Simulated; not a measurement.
An input meant for Be2Te2⁻ (charge -1, doublet).

```yaml
crystal:
  periodic: [false, false, false]
  atoms:
    - {symbol: Be, position_ang: [-0.323104, 0.640324, 0.858618]}
    - {symbol: Be, position_ang: [0.323316, -0.640751, -0.859206]}
    - {symbol: Te, position_ang: [1.548086, 1.207913, -0.317774]}
    - {symbol: Te, position_ang: [-1.548298, -1.207486, 0.318363]}
basis:
  gaussian: {orbitals: def2-SVP, nuclear_model: gaussian}
total_charge: -1
magnetization: {spin_polarized: true, initial_magnetization: 2}
hamiltonian: {xc: {name: wB97X}}
scf: {omitted_lower_state_checks: [starts]}
output: {forces: true}
```

```sh
$ dft run in.yaml --threads 2 --pin off --events-out ev --progress --plain --max-ram 4352MiB
```

Output, abridged:

```
Error: a molecule whose nuclei and cores have a total charge of 56 cannot have a net charge of -1 together with 2 unpaired electrons
```

In this input the number of unpaired electrons doesn't fit the electron count. The program refused the input.

Run time: the calculation behind this (4 atoms in its input) lasted 0.05 s of wall time on 2 threads of Intel Xeon Platinum 8259CL. The host was shared with other jobs. The program was a development build.
